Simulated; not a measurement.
Input (RPA@PBE/cc-pV(Q+d)Z):
A basis named .json is the Basis Set Exchange file of that set.

Input:
```yaml
crystal:
  periodic: [false, false, false]
  atoms:
    - {symbol: C, position_ang: [1.39029172, 0.60540425, -0.99050038]}
    - {symbol: Si, position_ang: [-0.07665276, -0.11884377, -0.03444433]}
    - {symbol: O, position_ang: [-0.77155695, -1.40943049, -0.56885293]}
    - {symbol: O, position_ang: [-1.12664399, 1.21745901, 0.07024429]}
    - {symbol: O, position_ang: [0.57383275, -0.30194342, 1.52840228]}
    - {symbol: H, position_ang: [1.09233027, 0.87291274, -2.00794995]}
    - {symbol: H, position_ang: [1.77634366, 1.50590952, -0.50237936]}
    - {symbol: H, position_ang: [2.20490130, -0.12118678, -1.05392083]}
    - {symbol: H, position_ang: [-2.01083176, 0.87865130, -0.09959596]}
    - {symbol: H, position_ang: [0.26359042, -1.15358031, 1.85071996]}
basis:
  gaussian:
    orbitals: cc-pV_Q+d_Z.json
hamiltonian:
  xc: pbe
total_charge: -1
magnetization: {spin_polarized: false}
correlation: {method: rpa, electrons: outside_noble_gas}
```

Output:

```
Functional definition: PBE
integrals: 2.78 GiB planned
2595 factors; integrals over basis functions are off by at most 1.0e-3 eV
mean field: 4.47 GiB planned
mean field evaluation 1: about -15121.4216 eV, gradient 8.5e1 eV
mean field evaluation 2: about -15121.4153 eV, gradient 8.5e1 eV
mean field evaluation 4: about -15126.7778 eV, gradient 6.4e1 eV
mean field evaluation 8: about -15134.6889 eV, gradient 1.0e0 eV
mean field evaluation 16: about -15134.6904 eV, gradient 1.4e-4 eV
mean field evaluation 32: about -15104.8159 eV, gradient 7.9e1 eV
mean field -15134.69037313 eV, -556.1896125509 hartree, gradient 3.6e-6 eV, S^2 0.000000; 1 other end points of the search recorded, 0 dependent functions left out
9 core orbitals not correlated
reference -15090.48134591 eV, -554.5649607666 hartree; 16, 16 occupied and 409, 409 virtual orbitals, 2595 factors
Total energy: -15138.29412025 eV, -556.3220478148 hartree
```

It need not be the lowest isomer of its formula. Whether it binds its extra electron was not tested at this geometry.
